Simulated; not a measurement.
Reactions of `[NH2][Ge]([OH])([F])[Cl]`.

Program: an electronic-structure code. Geometries: PBE0-D4/def2-TZVP. ΔE: electronic, gas phase. CCSD(T)/CBS is the MP2 limit (def2-TZVPP, def2-QZVPP) plus CCSD(T) − MP2 in def2-TZVPP, frozen cores. This one scheme is used for every species, atoms too. For atomizations the MP2-based limit and the directly extrapolated one differ by several kJ/mol either way, and by 10 to 25 for some Ge, Se and Sn compounds, so smaller differences from it don't rank the levels. DFT in def2-TZVPP. No spin–orbit coupling; open shells (•) take unrestricted orbitals. Spin–orbit coupling would lower the free atoms: a little for Cl, F, O; clearly for Ge. For Ge outer-core shells are correlated without core-valence functions, so the limit isn't a true one: a few kJ/mol of doubt a bond, and 10 to 20 or more in all where bonds break to atoms. Scalar relativity is left out up to krypton. Each species was taken in one conformer, which may not be the lowest.

| reaction | MP2/CBS(def2) (eV) | ωB97X-V (eV) | B2PLYP (eV) |
| --- | --- | --- | --- |
| `[NH2][Ge]([OH])([F])[Cl]` → Cl• + F• + Ge• + 3 H• + N• + O• | 29.99 | 29.01 | 28.44 |
| `[NH2][Ge]([OH])([F])[Cl]` + `C=CC(C)=O` → `[CH3][Ge]([NH2])([OH])[F]` + `C=CC(=O)Cl` | 0.74 | 0.80 | 0.75 |
| `[NH2][Ge]([OH])([F])[Cl]` + NH₃ → `[NH2][Ge]([NH2])([OH])[F]` + HCl | 0.52 | 0.53 | 0.54 |
| `[NH2][Ge]([OH])([F])[Cl]` + CH₄ → `[CH3][Ge]([NH2])([F])[Cl]` + H₂O | 0.40 | 0.49 | 0.52 |
| `[NH2][Ge]([OH])([F])[Cl]` + GeH₄ → `[OH][Ge]([F])([Cl])[GeH3]` + NH₃ | -0.15 | -0.12 | -0.14 |
| `[NH2][Ge]([OH])([F])[Cl]` + HCl → `[OH][Ge]([F])([Cl])[Cl]` + NH₃ | -0.42 | -0.43 | -0.43 |
| `[NH2][Ge]([OH])([F])[Cl]` + CH₄ → `[CH3][Ge]([OH])([F])[Cl]` + NH₃ | 0.16 | 0.19 | 0.20 |
| `[NH2][Ge]([OH])([F])[Cl]` + `CO[Si](N)(O)[SiH3]` → `C[O][Ge]([OH])([F])[Cl]` + `N[Si](N)(O)[SiH3]` | 0.31 | 0.31 | 0.31 |
| `[NH2][Ge]([OH])([F])[Cl]` + H–F → `[NH2][Ge]([F])([F])[Cl]` + H₂O | -0.16 | -0.24 | -0.23 |
| `[NH2][Ge]([OH])([F])[Cl]` + H₂ → `[NH2][GeH]([OH])[F]` + HCl | 0.65 | 0.59 | 0.57 |

Task: Give the CCSD(T)/CBS values in the same order. (Best estimate.)

Result: The calculation gave: 29.02, 0.77, 0.50, 0.41, -0.15, -0.40, 0.16, 0.32, -0.19, 0.58 eV.

Largest T1 diagnostic: 0.015, for `C=CC(=O)Cl`.

Wall-clock times of runs on species here (2 to 15 atoms): CCSD(T)/def2-QZVPP single point (7 runs), 0.15 to 33 s each on 2 threads; wB97X-V/def2-TZVPP single point (21 runs), 0.15 to 17 s each on 2 to 4 threads, plus one NVIDIA H100 GPU for 2 of the runs; MP2/def2-QZVPP single point (14 runs), 3.1 to 45 s each on 2 to 4 threads, plus one NVIDIA H100 GPU for 5 of the runs; PBE0-D4/def2-TZVP vibrational analysis (17 runs), 0.15 s to 5 min each on 2 to 4 threads, plus one NVIDIA H100 GPU for 2 of the runs. They ran on various AMD EPYC, Arm Neoverse and Intel Xeon processors (where recorded). Some hosts and some GPUs were shared with other jobs. The program was a development build.
